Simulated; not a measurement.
Reactions of C2H4ClIO, SMILES `CC(O)(Cl)I`.

Calculated with an electronic-structure code (gas phase, PBE0-D4/def2-TZVP geometries, no zero-point term in ΔE). CBS: MP2 limit from def2 TZ/QZ plus the TZ coupled-cluster correction, frozen cores. This one scheme is used for every species, atoms too. For atomizations the MP2-based limit and the directly extrapolated one differ by several kJ/mol either way, and by 10 to 25 for some Ge, Se and Sn compounds, so smaller differences from it don't rank the levels. DFT in def2-TZVPP. Open shells (•) are unrestricted, without spin–orbit coupling. Spin–orbit coupling would lower the free atoms: a little for C, Cl, O; strongly for I. Elements past krypton have def2 core potentials. Bonds to Hf, I are less sure, by a few kJ/mol each and by 10 to 20 or more in all where they break to atoms, as the def2 sets lack core-valence functions. Each species was taken in one conformer, which may not be the lowest.

| reaction | revPBE-D4 (kcal/mol) | B2PLYP (kcal/mol) | CCSD(T)/CBS(def2) (kcal/mol) |
| --- | --- | --- | --- |
| `CC(O)(Cl)I` + H₂ → `OC(Cl)I` + CH₄ | -10.2 | -13.2 | -10.5 |
| `CC(O)(Cl)I` + `CC(O)S` → `COC(C)S` + `OC(Cl)I` | 9.9 | 10.2 | 12.3 |
| `CC(O)(Cl)I` + H–F → `CC(F)(Cl)I` + H₂O | 5.1 | 3.9 | 4.8 |
| `CC(O)(Cl)I` + H₂O → `CC(O)(O)Cl` + HI | 0.9 | -2.1 | 0.7 |
| `CC(O)(Cl)I` + `CF` → `CC(O)(Cl)CF` + HI | -5.8 | -8.0 | -7.7 |
| `CC(O)(Cl)I` → `COC(Cl)I` | 16.6 | 15.5 | 17.1 |
| `CC(O)(Cl)I` + H₂ → `CC(Cl)I` + H₂O | -14.3 | -19.0 | -19.8 |
| `CC(O)(Cl)I` + `[NH2][Hf]([F])([F])[F]` → `C[NH][Hf]([F])([F])[F]` + `OC(Cl)I` | 13.3 | 13.3 | 15.2 |
| `CC(O)(Cl)I` → 2 C• + Cl• + 4 H• + I• + O• | 753.4 | 737.4 | 752.2 |
| `CC(O)(Cl)I` → `[CH2]` (triplet) + `OC(Cl)I` | 106.9 | 106.2 | 109.8 |

Largest T1 diagnostic: 0.016, for `[NH2][Hf]([F])([F])[F]`.

Wall-clock times of runs on species here (2 to 13 atoms): revPBE-D4/def2-TZVPP single point (18 runs), 0.1 to 2.5 s each; PBE0-D4/def2-TZVPP single point (18 runs), 0.05 to 3.7 s each; PBE0-D4/def2-TZVP relaxation (18 runs), 0.15 to 79 s each; CCSD(T)/def2-TZVPP single point (18 runs), 0.1 s to 9 min each. They ran on 2 to 4 threads of various AMD EPYC, Arm Neoverse and Intel Xeon processors (where recorded). Some hosts were shared, so the times are rough. The program was a development build.
